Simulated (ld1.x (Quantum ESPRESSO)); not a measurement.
## PBE PAW dataset for calcium, non-relativistic all-electron reference.

The input file (ld1.x (Quantum ESPRESSO) 7.5):

```
&input
   title='Ca', zed=20., rel=0, dft='PBE', iswitch=3,
   config='[Ar] 3d0 4s1 4p0',
   nld=3, rlderiv=4.70, eminld=-3.0, emaxld=5.0, deld=0.02
 /
 &inputp
   pseudotype=3, lpaw=.true., tm=.true., lloc=-1, rcloc=2.85,
   nlcc=.true.,
   which_augfun='PSQ', rmatch_augfun=2.05,
   file_pseudopw='Ca.UPF', file_wfcaegen='ae.wfc', file_wfcncgen='nc.wfc', file_beta='beta', file_chi='chi', file_wfcusgen='us.wfc'
 /
6
4S  1  0   1.00   0.00  2.60  3.50  0.0
4S  1  0   0.00  -0.05  2.60  3.50  0.0
4P  2  1   0.00   0.00  3.20  4.35  0.0
4P  2  1   0.00   0.15  3.20  4.35  0.0
3D  3  2   0.00   0.00  2.20  2.95  0.0
3D  3  2   0.00  -0.15  2.20  2.95  0.0
 &test
   configts(1)='3d0 4s1 4p0'
 /
```

Command:

```bash
ld1.x < Ca.in > Ca.out
```

Resulting log (shortened: banner, matrices, multipoles, cross overlaps and the repeated all-electron block are left out):

```
[... start of the log left out ...]
     s(4S/4S) =  1.000000  <r> =   3.6162  <r2> =   14.8293  r(max) =   3.1717
     s(4P/4P) =  1.000000  <r> =   4.4208  <r2> =   22.2121  r(max) =   3.8258

     ------------------------ End of All-electron run ------------------------

     --------------------- Generating PAW atomic setup --------------------

      Generating local potential from pseudized AE potential:
      Matching radius rcloc =   2.8500

      Local pseudo, rcloc= 2.870 Estimated cut-off energy=     2.79 Ry

      Computing core charge for nlcc:

       r > 2.47 : true rho core
       r < 2.47 : rho core = a sin(br)/r    a=   0.55  b=   1.12

      Integrated core pseudo-charge :   1.46
      Wfc-us  4S rcutus= 3.505  Estimated cut-off energy=     3.76 Ry
      Wfc-us  4S rcutus= 3.505  Estimated cut-off energy=     5.14 Ry
      Wfc-us  4P rcutus= 4.390  Estimated cut-off energy=     4.01 Ry
      Wfc-us  4P rcutus= 4.390  Estimated cut-off energy=     6.16 Ry
      Wfc-us  3D rcutus= 2.943  Estimated cut-off energy=    13.44 Ry
      Wfc-us  3D rcutus= 2.943  Estimated cut-off energy=    23.26 Ry

     Required augmentation: PSQ   radius:    2.050000

     Q pseudized with Bessel functions
     Expected ecutrho=      92.5402 due to l1=  2   l2=  2

 %%%%%%%%%%%%%%%%%%%%%%%%%%%%%%%%%%%%%%%%%%%%%%%%%%%%%%%%%%%%%%%%%%%%%%%%%%%%%%
     Error in routine new_paw_hamiltonian (1):
     negative rho
 %%%%%%%%%%%%%%%%%%%%%%%%%%%%%%%%%%%%%%%%%%%%%%%%%%%%%%%%%%%%%%%%%%%%%%%%%%%%%%

     stopping ...
```

The run stopped because the spherical valence density built from the smooth waves and the augmentation charge turned negative at some radius.

The run took about 0.15 s on one core of a shared server CPU.
